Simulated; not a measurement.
Rn3+, 83 electrons, occupied as [Hg] 6p2 7p1 (not the ground configuration). All-electron calculation, scalar-relativistic Kohn-Sham, PBE, spin-polarised, spherical densities, finite nucleus; open shells are filled with parallel spins first (spin-orbit coupling, left out, can overturn this in heavy ions); Fermi nuclear charge, rms radius 5.6915 fm. Program: a radial shooting solver on a logarithmic mesh with Libxc functionals.

Unscreened Slater integrals over Kohn-Sham orbitals (cm^-1). They are taken over the spin-up orbitals. Empty in this configuration: 6d.

| integral | value |
|---|---|
| F0(7p,7p) | 44614 |
| F2(7p,7p) | 24874 |
| F0(7p,6p) | 54451 |
| F2(7p,6p) | 17300 |
| G0(7p,6p) | 3250.0 |
| G2(7p,6p) | 4729.1 |
| F0(7p,6s) | 55851 |
| G1(7p,6s) | 6033.7 |
| F0(7p,5d) | 58454 |
| F2(7p,5d) | 9561.2 |
| G1(7p,5d) | 2331.4 |
| G3(7p,5d) | 2356.2 |
| F0(7p,6d) | 51100 |
| F2(7p,6d) | 22343 |
| G1(7p,6d) | 11979 |
| G3(7p,6d) | 9853.0 |
| F0(6p,6p) | 93864 |
| F2(6p,6p) | 51878 |
| F0(6p,6s) | 101500 |
| G1(6p,6s) | 64616 |
| F0(6p,5d) | 113560 |
| F2(6p,5d) | 38919 |
| G1(6p,5d) | 13398 |
| G3(6p,5d) | 12255 |
| F0(6p,6d) | 76107 |
| F2(6p,6d) | 37034 |
| G1(6p,6d) | 39183 |
| G3(6p,6d) | 25033 |
| F0(6s,6s) | 112510 |
| F0(6s,5d) | 131840 |
| G2(6s,5d) | 25608 |
| F0(6s,6d) | 79299 |
| G2(6s,6d) | 19595 |
| F0(5d,5d) | 184840 |
| F2(5d,5d) | 97768 |
| F4(5d,5d) | 66031 |
| F0(5d,6d) | 84707 |
| F2(5d,6d) | 20285 |
| F4(5d,6d) | 9072.8 |
| G0(5d,6d) | 4225.8 |
| G2(5d,6d) | 5522.3 |
| G4(5d,6d) | 4671.9 |
| F0(6d,6d) | 66787 |
| F2(6d,6d) | 36200 |
| F4(6d,6d) | 24553 |

Derived for the open shells (J is the average intra-shell exchange parameter used in DFT+U). 6p: J = F2/5 = 10380 cm^-1. 7p: J = F2/5 = 4975 cm^-1.

The run behind this needed 0.8 s on one thread (processor not recorded).
